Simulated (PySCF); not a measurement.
## J couplings in C₅H₄FN

Cartesian coordinates in Å; atom numbers follow the order of the lines, from 1:
```xyz
11

F     2.570    0.248    0.021
C     1.239    0.043    0.006
C     0.375    1.125    0.033
C    -0.983    0.853    0.015
C    -1.394   -0.472   -0.025
N    -0.557   -1.494   -0.049
C     0.740   -1.250   -0.035
H     0.761    2.132    0.066
H    -1.704    1.655    0.034
H    -2.444   -0.731   -0.037
H     1.402   -2.105   -0.056
```

Indirect spin–spin couplings were computed at B3LYP/pcJ-1 (spin–dipole term only in couplings to heteroatoms) (PySCF 2.14.0 with density-fitted response routines) on a GFN2-xTB structure, for the isolated molecule, without vibrational or relativistic corrections. Couplings are averaged over pairs made equivalent by symmetry, fast rotation or ring inversion, so a value needn't be that of the named pair in this geometry, while other rotamers aren't included; one pair stands for each set, and the list holds a selection of those of at least 0.8 Hz over up to four bonds. One-bond C–F couplings come out tens of Hz too large with common functionals.

Isotopes: $^{19}$F, $^{13}$C, $^{1}$H, $^{15}$N.

```csv
pair,bonds,J (Hz)
"F1, C2",1,-327.5
"C2, C3",1,?
"C2, C7",1,73.9
"C3, C4",1,60.0
"C3, H8",1,?
"C4, C5",1,59.2
"C4, H9",1,?
"C5, N6",1,-1.3
"C5, H10",1,185.2
"N6, C7",1,-1.3
"C7, H11",1,?
"F1, C7",2,16.1
"C3, H9",2,?
"C4, H10",2,11.1
"C5, C7",2,-5.3
"F1, H8",3,8.7
"C3, N6",3,-3.5
"C3, H10",3,7.9
"C4, C7",3,8.8
"C5, H8",3,7.3
"C7, H10",3,?
"H8, H9",3,?
"H9, H10",3,5.3
"F1, C5",4,7.2
"F1, H9",4,?
"H8, H11",4,2.9
```

Q: Estimate the withheld couplings, with signs.

A: 
- $^{1}J$(C2,C3) = 73.4 Hz (bond length 1.385 Å)
- $^{1}J$(C3,H8) = 170.3 Hz (bond length 1.079 Å, sp2 carbon)
- $^{1}J$(C4,H9) = 170.0 Hz (bond length 1.079 Å, sp2 carbon)
- $^{1}J$(C7,H11) = 188.6 Hz (bond length 1.081 Å, sp2 carbon)
- $^{2}J$(C3,H9) = 1.1 Hz (angle at C4 121°)
- $^{3}J$(C7,H10) = 12.6 Hz (dihedral angle 180°)
- $^{3}J$(H8,H9) = 9.4 Hz (dihedral angle 0°)
- $^{4}J$(F1,H9) = 4.3 Hz

The B3LYP/pcJ-1 indirect spin-spin coupling run behind this (11 atoms in its input) took 37 s of wall time on one thread (processor not recorded).
